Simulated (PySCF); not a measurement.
## Deuteron quadrupole couplings in `CCPCCC(F)(F)F`

C5H10F3P.
Atom-mapped SMILES: `[CH3:1][CH2:2][PH:3][CH2:4][CH2:5][C:6]([F:7])([F:8])[F:9]` (hydrogens: H10, H11, H12 on C1; H13, H14 on C2; H15 on P3; H16, H17 on C4; H18, H19 on C5)

Cartesian coordinates in Å at the PBE0-D3(BJ)/def2-SVP level; atoms count from 1:
```xyz
19
C5H10F3P angstrom
C      2.9263    0.5974   -0.0682
C      2.0409   -0.3533   -0.8610
P      0.3403    0.3382   -1.1821
C     -0.4288   -0.0165    0.4852
C     -1.8699    0.4433    0.6523
C     -2.8720   -0.3508   -0.1437
F     -2.7167   -0.1812   -1.4627
F     -2.7689   -1.6640    0.0978
F     -4.1211    0.0150    0.1587
H      3.9425    0.1896    0.0490
H      3.0107    1.5749   -0.5682
H      2.5323    0.7788    0.9445
H      2.4825   -0.5397   -1.8541
H      1.9675   -1.3333   -0.3600
H     -0.1705   -0.7989   -1.8754
H      0.1854    0.5365    1.2133
H     -0.3401   -1.0844    0.7416
H     -2.1785    0.3577    1.7056
H     -1.9917    1.4979    0.3600
```

Level: PBE0/pcSseg-1 (PySCF, non-relativistic); Q(2H) = 0.00286 b; rigid geometry, the same for H and D, with no vibrational averaging.

**Question.** Rank these positions by the coupling χzz of a deuteron there, largest first.
A. H19 (methylene hydrogen)
B. H15 (P–H hydrogen)
C. H11 (methyl hydrogen)

**Answer.** C (194 kHz), A (189 kHz), B (113 kHz).

**Question.** Give the electric field gradient Vzz (the principal value of largest size), its asymmetry and the 2H coupling at each hydrogen.

**Answer.** 
```tsv
atom	bonded to	bond length (Å)	Vzz (au)	η	χzz (kHz)
H10	C1	1.101	0.2917	0.02	196
H11	C1	1.101	0.2890	0.03	194
H12	C1	1.102	0.2909	0.03	195
H13	C2	1.103	0.2875	0.02	193
H14	C2	1.103	0.2874	0.02	193
H15	P3	1.426	0.1686	0.10	113
H16	C4	1.102	0.2886	0.04	194
H17	C4	1.102	0.2865	0.04	192
H18	C5	1.101	0.2827	0.05	190
H19	C5	1.101	0.2805	0.05	189
```

**Question.** Average by the element that carries the hydrogen.

**Answer.** on C: 193 kHz over 9 positions, mean bond length 1.102 Å; on P: 113 kHz over 1 position, mean bond length 1.426 Å.

**Question.** A static deuteron (I = 1) shows a doublet split by (3/2)χ, (3/4)χ(1 + η) and (3/4)χ(1 − η) with the field along z, y and x of the gradient. What are these for H10?

**Answer.** With |χ| = 196.1 kHz and η = 0.023: 294, 150 and 144 kHz, to first order and without motion.

Isolated species at its PBE0-D3(BJ)/def2-SVP geometry (one conformer only). A larger basis could move these couplings by a tenth or more.

The PBE0/pcSseg-1 NMR shielding run behind this (19 atoms in its input) needed 41 s (wall time) on one thread of Intel Xeon Platinum 8559C, with a peak memory of 1.1 GiB. The host was shared, so the time is rough.
